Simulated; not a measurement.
Reactions of C₃H₁₀SSi (`CC[SiH2]CS`).

Gas-phase electronic energies from the program, PBE0-D4/def2-TZVP geometries. CCSD(T)/CBS is the MP2 limit (def2-TZVPP, def2-QZVPP) plus CCSD(T) − MP2 in def2-TZVPP, frozen cores. This one scheme is used for every species. DFT in def2-TZVPP. B3LYP here is the variant with VWN-RPA as its local correlation; programs differ in this. def2 core potentials past Kr. For Sb outer-core shells are correlated without core-valence functions, which leaves a few kJ/mol of doubt a bond. Scalar relativity is left out up to krypton. Each species was taken in one conformer, which may not be the lowest.

```tsv
reaction	B3LYP-D4 (kJ/mol)
`CC[SiH2]CS` + `[ZnH2]` → `S[CH2][ZnH]` + `CC[SiH3]`	17
`CC[SiH2]CS` → `CCC[SiH2]S`	-76
`CC[SiH2]CS` + H–F → `FC[SiH2]CS` + CH₄	42
`CC[SiH2]CS` + BH₃ → `BC[SiH2]CC` + H₂S	-84
`CC[SiH2]CS` + H₂S → `CCS` + `[SiH3]CS`	42
`CC[SiH2]CS` → `CCCS` + `[SiH2]`	255
`CC[SiH2]CS` + NH₃ → `CC[SiH2]N` + CH₃SH	-49
`CC[SiH2]CS` + `[SbH3]` → `SC[SiH2][SbH2]` + `CC`	-45
```

(1) Give the CCSD(T)/CBS values in the same order. (Best estimate.)

Largest T1 diagnostic: 0.016, for `[ZnH2]`.

Answers

(1) The program gave: 12, -79, 60, -84, 43, 260, -46, -48 kJ/mol.

Wall-clock times of runs on species here: MP2/def2-QZVPP single point (10 runs), 4.2 to 49 s each. They ran on 2 to 4 threads of various AMD EPYC, Arm Neoverse and Intel Xeon processors (where recorded), plus one NVIDIA H100 GPU for 2 of the runs. Some shared hosts and GPUs; development build.
